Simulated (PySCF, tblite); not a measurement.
Isomers of C4H4ClF3O, one GFN2-xTB conformer each. Single-point energies are computed at PBE0/pcSseg-1 (PySCF, gas phase, no added dispersion term), electronic only.

| SMILES | GFN2-xTB relative energy (kcal/mol) |
| --- | --- |
| O=C(Cl)CCC(F)(F)F | 0.0 |
| C[C@H](F)C(F)(F)C(=O)Cl | 17.2 |
| C=C(CCl)OC(F)(F)F | 13.8 |

Conformers: `[O:1]=[C:2]([Cl:3])[CH2:4][CH2:5][C:6]([F:7])([F:8])[F:9]` with O1–C2–C4–C5 -19°, C2–C4–C5–C6 -83°; `[CH3:1][C@H:2]([F:3])[C:4]([F:5])([F:6])[C:7](=[O:8])[Cl:9]` with C1–C2–C4–F5 -72°, C2–C4–C7–O8 71°; `[CH2:1]=[C:2]([CH2:3][Cl:4])[O:5][C:6]([F:7])([F:8])[F:9]` with C1–C2–C3–Cl4 15°, C1–C2–O5–C6 130°.

Q: What does PBE0/pcSseg-1 give for the same structures?

A: 
```tsv
SMILES	PBE0/pcSseg-1 E (Eh)	PBE0/pcSseg-1 (kcal/mol)	GFN2-xTB (kcal/mol)	point group
O=C(Cl)CCC(F)(F)F	-989.05666	0.0	0.0	C1
C[C@H](F)C(F)(F)C(=O)Cl	-989.02185	21.8	17.2	C1
C=C(CCl)OC(F)(F)F	-989.01058	28.9	13.8	C1
```

Both levels put the same isomer lowest; measured from each level's own lowest isomer, the values differ by up to 15.1 kcal/mol (C=C(CCl)OC(F)(F)F: 13.8 against 28.9). As drawn, the lowest has a C=O bond, which the highest lacks; the highest has a C=C bond outside aromatic rings, which the lowest lacks.

Q: Which frontier levels, dipoles and rotational constants go with these structures?

A: 
```
                 SMILES  HOMO (eV, PBE0/pcSseg-1)  LUMO (eV)  dipole (D)       A, B, C (MHz)
      O=C(Cl)CCC(F)(F)F                     -8.91      -1.29        3.31  2923, 699.8, 672.0
C[C@H](F)C(F)(F)C(=O)Cl                     -9.05      -1.95        2.37   1976, 1058, 984.1
      C=C(CCl)OC(F)(F)F                     -8.24      -0.54        0.90  2964, 736.7, 661.5
```

Q: What happens when harmonic zero-point energies from GFN2-xTB frequencies are added?

A: 
| SMILES | ZPE (kcal/mol) | electronic (kcal/mol) | with ZPE (kcal/mol) |
| --- | --- | --- | --- |
| O=C(Cl)CCC(F)(F)F | 49.1 | 0.0 | 0.0 |
| C[C@H](F)C(F)(F)C(=O)Cl | 48.6 | 21.8 | 21.4 |
| C=C(CCl)OC(F)(F)F | 48.2 | 28.9 | 28.1 |

The zero-point energies span 0.9 kcal/mol. The order is unchanged.

Timing: 3 of the runs behind this (PBE0/pcSseg-1 NMR shielding; inputs of 13 atoms) needed 21 to 67 s of wall time each, on one thread (processor not recorded).
